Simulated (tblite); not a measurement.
C5H10F2OSi.
Geometry (GFN2-xTB, Å), atoms numbered from 1 in this order:
```
atom  x, y, z in Å
O1     3.1915   -0.1706    0.3638
Si2    1.8910   -1.1133    0.1489
C3     0.3634   -0.1199   -0.3594
C4     0.3910    1.2077   -0.4386
C5    -0.7462    2.1074   -0.8072
F6    -0.3047    3.4039   -0.9309
C7    -0.8951   -0.9000   -0.6377
C8    -1.6744   -1.1709    0.6447
F9    -2.1358    0.0049    1.1899
H10    3.1979    0.5658    0.9691
H11    2.3245   -1.9857   -0.9344
H12    1.5818   -1.8544    1.3787
H13    1.3059    1.7439   -0.2257
H14   -1.1944    1.8396   -1.7723
H15   -1.5223    2.1123   -0.0327
H16   -0.6400   -1.8673   -1.0730
H17   -1.5448   -0.3644   -1.3325
H18   -1.0418   -1.6396    1.4038
H19   -2.5572   -1.7899    0.4534
```

All values are computed: GFN2-xTB (tblite) harmonic vibrations without scaling, gas phase. The method is semi-empirical: single wavenumbers can be off by several per cent or more. Modes of hydrogen on silicon can be 10 to 20 % off. One conformer, not necessarily the lowest.

Harmonic wavenumbers (cm⁻¹): 32.9, 52.4, 62.4, 88.2, 109.8, 162.3, 201.8, 219.4, 250.1, 288.0, 382.0, 395.7, 407.2, 484.8, 581.1, 619.7, 708.8, 748.5, 774.9, 782.0, 791.4, 894.7, 907.1, 942.4, 964.0, 1018.8, 1031.8, 1076.9, 1089.2, 1134.7, 1198.3, 1209.5, 1223.7, 1275.5, 1315.5, 1325.4, 1336.4, 1420.0, 1443.9, 1468.5, 1688.5, 2202.1, 2314.2, 2907.0, 2931.5, 2943.2, 2961.2, 2984.9, 2991.4, 3067.7, 3667.7.

A = 1283, B = 941.9, C = 604.0 MHz; mass 152.047 u (most abundant isotopes); point group C1, symmetry number 1.

What is the zero-point energy?

½Σν̃ = 30540 cm⁻¹ = 87.32 kcal/mol.

Give the ideal-gas entropy at 350 K and 1 bar in the rigid-rotor, harmonic-oscillator model (classical rotation).

Translation 41.79, rotation 30.94, vibration 44.48: S = 117.2 cal/(mol K).

And Cp and H(350 K) − H(0)?

Cp = 48.30 cal/(mol K), of which vibrations give 40.35 (their classical limit is 51 R = 101.3); H(350 K) − H(0) = 10.40 kcal/mol without the zero-point energy, 7.62 from vibrations.

Which modes carry the vibrational entropy at 350 K?

32.9 cm⁻¹: 5.96; 52.4 cm⁻¹: 5.04; 62.4 cm⁻¹: 4.70; 88.2 cm⁻¹: 4.01; 109.8 cm⁻¹: 3.58; 162.3 cm⁻¹: 2.83 cal/(mol K); the other 45 give 18.35 together.

Blend soft modes into free rotors: weight 1/[1 + (100 cm⁻¹/ν̃)⁴] for the oscillator and the rest for a rotor with moment μB/(μ + B), μ = h/(8π²ν), B = 10⁻⁴⁴ kg m². What vibrational entropy results?

39.46 cal/(mol K) in place of 44.48, which changes −T·S at 350 K by +1.75 kcal/mol.

How do the functions run with temperature in this model?

```json
{"T (K)": "50", "S (cal/(mol K))": "63.0", "Cp (cal/(mol K))": "16.0", "H − H(0) (kcal/mol)": "0.58", "G − H(0) (kcal/mol)": "-2.57", "ln q(vib)": "1.06"}
{"T (K)": "100", "S (cal/(mol K))": "76.1", "Cp (cal/(mol K))": "22.4", "H − H(0) (kcal/mol)": "1.54", "G − H(0) (kcal/mol)": "-6.07", "ln q(vib)": "2.95"}
{"T (K)": "298.15", "S (cal/(mol K))": "109.9", "Cp (cal/(mol K))": "43.0", "H − H(0) (kcal/mol)": "8.03", "G − H(0) (kcal/mol)": "-24.74", "ln q(vib)": "9.79"}
{"T (K)": "373.15", "S (cal/(mol K))": "120.4", "Cp (cal/(mol K))": "50.5", "H − H(0) (kcal/mol)": "11.54", "G − H(0) (kcal/mol)": "-33.37", "ln q(vib)": "12.15"}
{"T (K)": "500", "S (cal/(mol K))": "136.7", "Cp (cal/(mol K))": "61.2", "H − H(0) (kcal/mol)": "18.66", "G − H(0) (kcal/mol)": "-49.70", "ln q(vib)": "15.99"}
{"T (K)": "750", "S (cal/(mol K))": "164.5", "Cp (cal/(mol K))": "75.8", "H − H(0) (kcal/mol)": "35.93", "G − H(0) (kcal/mol)": "-87.47", "ln q(vib)": "23.04"}
{"T (K)": "1000", "S (cal/(mol K))": "187.7", "Cp (cal/(mol K))": "85.0", "H − H(0) (kcal/mol)": "56.11", "G − H(0) (kcal/mol)": "-131.58", "ln q(vib)": "29.41"}
```

q(vib) and H(0) count from the zero-point level.

What must be added to the electronic energy to get the Gibbs energy at 350 K and 1 bar?

ZPE + [H(350 K) − H(0)] − T·S = 87.32 + 10.40 − 41.02 = 56.70 kcal/mol.

Hindered rotation and anharmonicity are outside this model. Other conformers, if any are populated, would add a mixing term that is left out. The structure is chiral; the term R ln 2 for an equal mix with its mirror image is left out.

Cost: the GFN2-xTB harmonic vibrations run behind this (19 atoms in its input) took 0.75 s of wall time on one thread of Arm Neoverse V1. The host was shared, so the time is rough.
